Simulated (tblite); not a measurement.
Run record: tight-binding relaxation, `C=C(C)C(=O)C[O][GeH]([F])[F]`.

Computed with GFN2-xTB geometry optimisation, gas phase (tblite 0.8.0). Start geometry: from a force field or distance geometry. The input is one job of a driver script: a line of settings, then coordinates in Å.

Command:
```bash
OMP_NUM_THREADS=1 python probes_run.py task.json out
```

Input:
```
{"job": {"kind": "relax", "xc": "GFN2-xTB", "basis": "xTB"}, "charge": 0, "multiplicity": 1}
C     -2.808300    -1.007500    -0.028000
C     -1.717000    -0.311700    -0.310100
C     -1.787000     0.954100    -1.056000
C     -0.425800    -0.816700     0.143000
O     -0.366600    -1.907000     0.801700
C      0.772500    -0.016100    -0.183400
O      1.876300    -0.671300     0.333600
Ge     3.423600     0.199000     0.014500
F      4.754100    -0.671100     0.788900
F      3.683200     0.360400    -1.687600
H     -2.787500    -1.919700     0.512100
H     -3.761100    -0.586400    -0.385100
H     -2.862500     1.005400    -1.417200
H     -1.179000     0.958100    -1.969000
H     -1.661700     1.836600    -0.405600
H      0.855000    -0.018400    -1.275100
H      0.708900     1.042900     0.116000
H      3.273900     1.575700     0.731000
```

Output:
```
step      E/eV     max force
  0    -934.43809    4.692
  1    -934.68075    4.768
  2    -934.84737    0.723
  3    -934.90045    0.508
  4    -934.96230    0.536
  5    -934.98232    0.482
  6    -935.01477    0.509
  7    -935.02625    0.395
  8    -935.04299    0.400
  9    -935.05861    0.325
... (192 lines left out)
202    -935.86663    0.037
203    -935.86682    0.035
204    -935.86709    0.032
205    -935.86732    0.030
206    -935.86743    0.020
207    -935.86750    0.017
208    -935.86756    0.021
209    -935.86761    0.018
210    -935.86765    0.012
211    -935.86768    0.009
```

«max force» is the largest atomic force in eV/Å.

Task: From which step on does the largest force stay under 0.1 eV/Å, and how much energy is left to gain from there?

Result: From step 172 (0.079 eV/Å), 14.9 meV above the end.

Main results: energy lowered by 33.0 kcal/mol over 211 steps; largest atomic force 0.009 eV/Å at the end.

Task: Give the final coordinates.

Result: 1.310 Å rms from the input after alignment:
```
atom  x, y, z in Å
C1    -2.1308   -1.2400    0.3364
C2    -1.4899   -0.2257   -0.2482
C3    -2.1812    0.7794   -1.1151
C4    -0.0351   -0.1178   -0.0350
O5     0.5743   -0.8338    0.7389
C6     0.7367    0.9237   -0.8108
O7     2.0997    0.8795   -0.5435
Ge8    2.9437   -0.3615    0.3663
F9     2.8955   -1.8686   -0.4877
F10    4.5311    0.1773   -0.0374
H11   -1.5949   -1.9493    0.9443
H12   -3.1897   -1.3911    0.2170
H13   -3.2524    0.5982   -1.1106
H14   -1.8260    0.7133   -2.1419
H15   -1.9986    1.7914   -0.7598
H16    0.5670    0.7659   -1.8834
H17    0.3562    1.9187   -0.5430
H18    2.9857   -0.5533    1.8373
```

Task: How long does this job take on one thread of an Arm Neoverse V2 (shared host)?

Result: About 1.4 s.
Labels such as C1 count atoms from 1, the log's own numbers from 0.
